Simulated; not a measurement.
A structure relaxed at PBE-D4/def2-SVP, charge 0, singlet:

```xyz
11

Al   -0.2711    0.1799    0.1793
C     1.2752   -0.4289    1.2256
C    -0.4745   -0.0977   -1.7541
O    -1.5058    0.9943    0.9943
H     2.1022   -0.8132    0.5934
H     0.9805   -1.2471    1.9185
H     1.6806    0.3866    1.8614
H    -0.4341    0.8727   -2.2952
H    -1.4606   -0.5481   -1.9964
H     0.3136   -0.7499   -2.1840
H    -2.2059    1.4515    1.4572
```

Give its formula, name or SMILES and point group.

AlMe2(OH) (C₂H₇AlO). Point group C2 (tolerance 0.1 Å).

Summarise the bond lengths by kind (pairs closer than 1.2 times the sum of covalent radii, bridged metal pairs left out).

2 × Al–C 1.96 Å; 1 × Al–O 1.69 Å; 6 × C–H 1.11 Å; 1 × H–O 0.96 Å.

Cost: the PBE-D4/def2-SVP relaxation behind this (11 atoms in its input) took 7 s on 2 threads of Arm Neoverse V1. The host was shared with other jobs. The program was a development build.
